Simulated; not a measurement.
TiCp2Me(OMe) (C₁₂H₁₆OTi) was relaxed with r2SCAN-D4 (def2-SVP) in these states: charge -1 doublet, neutral singlet. The geometries follow in no particular order.

A:

| atom | x (Å) | y (Å) | z (Å) |
| --- | --- | --- | --- |
| Ti1 | -0.124 | 0.063 | -0.054 |
| C2 | 0.844 | 1.296 | -1.930 |
| C3 | 1.619 | 0.136 | -1.682 |
| C4 | 2.246 | 0.304 | -0.409 |
| C5 | 1.861 | 1.566 | 0.112 |
| C6 | 0.976 | 2.168 | -0.809 |
| H7 | 0.219 | 1.469 | -2.808 |
| H8 | 1.716 | -0.730 | -2.338 |
| H9 | 2.879 | -0.426 | 0.095 |
| H10 | 2.101 | 1.941 | 1.108 |
| H11 | 0.455 | 3.118 | -0.672 |
| C12 | -2.415 | -0.252 | 0.747 |
| C13 | -2.312 | -1.039 | -0.423 |
| C14 | -2.084 | -0.175 | -1.528 |
| C15 | -2.038 | 1.156 | -1.024 |
| C16 | -2.238 | 1.112 | 0.386 |
| H17 | -2.479 | -0.631 | 1.767 |
| H18 | -2.354 | -2.128 | -0.464 |
| H19 | -1.934 | -0.481 | -2.565 |
| H20 | -1.874 | 2.059 | -1.613 |
| H21 | -2.225 | 1.961 | 1.070 |
| C22 | 0.335 | -2.109 | -0.054 |
| H23 | -0.217 | -2.618 | 0.761 |
| H24 | 1.411 | -2.295 | 0.130 |
| H25 | 0.077 | -2.630 | -1.000 |
| O26 | 0.183 | 0.071 | 1.884 |
| C27 | 1.116 | -0.576 | 2.638 |
| H28 | 1.201 | -1.670 | 2.428 |
| H29 | 0.900 | -0.490 | 3.734 |
| H30 | 2.157 | -0.169 | 2.513 |

B:

```
atom    x (Å)    y (Å)    z (Å)
 Ti1   0.1097  -0.0242   0.0544
  C2   0.4968   1.8652  -1.3808
  C3  -0.8422   1.9575  -0.9392
  C4  -1.5576   0.8502  -1.4719
  C5  -0.6590   0.0764  -2.2391
  C6   0.6180   0.6848  -2.1692
  H7   1.2978   2.5675  -1.1527
  H8  -1.2566   2.7391  -0.3041
  H9  -2.6057   0.6183  -1.2820
 H10  -0.8862  -0.8640  -2.7425
 H11   1.5202   0.3272  -2.6640
 C12   1.4313  -1.1969   1.6937
 C13   1.4678   0.1715   2.0571
 C14   2.1541   0.8805   1.0383
 C15   2.5369  -0.0537   0.0422
 C16   2.0832  -1.3366   0.4439
 H17   0.9145  -1.9892   2.2338
 H18   1.0512   0.6052   2.9642
 H19   2.3453   1.9536   1.0265
 H20   3.0878   0.1737  -0.8698
 H21   2.1792  -2.2602  -0.1277
 C22  -1.2301   0.7244   1.5858
 H23  -1.2198  -0.0025   2.4140
 H24  -2.2514   0.7603   1.1715
 H25  -0.9870   1.7211   1.9902
 O26  -0.7807  -1.6138   0.0352
 C27  -1.9886  -2.2024  -0.2872
 H28  -2.7588  -1.9560   0.4713
 H29  -1.8913  -3.3051  -0.3190
 H30  -2.3788  -1.8715  -1.2727
```

Problem. Judge from the bond lengths which geometry belongs to which state (an estimate).

Solution. A is the charge -1 doublet (Ti1–O26 1.962 Å, Ti1–C6 2.492 Å, Ti1–C5 2.495 Å); B is the neutral singlet (Ti1–O26 1.822 Å, Ti1–C6 2.389 Å, Ti1–C5 2.421 Å).

At r2SCAN-D4/def2-SVP the highest occupied level of the relaxed charge -1 doublet lies above zero (up to 1.75 eV). By energy differences its removal costs 0.52 eV (each at its own geometry, to the charge 0 singlet, at PBE0-D4/def2-TZVP). The restricted singlet is unstable towards broken spin symmetry in Hartree–Fock (as tested in another run); at r2SCAN-D4/def2-SVP this wasn't settled.

Timing: of two timed runs behind this (r2SCAN-D4/def2-SVP relaxation; inputs of 30 atoms), the shorter needed 68 s of wall time and the longer 3 min, on one NVIDIA H100 GPU, with 2 threads of AMD EPYC 7R13. Launch command: `dft run in.yaml --threads 2 --pin off --events-out ev --progress --plain --max-ram 32768MiB --backend cuda --devices 0, --max-vram 18GiB`. The hosts and some GPUs were shared, so the times are rough. The program was a development build.
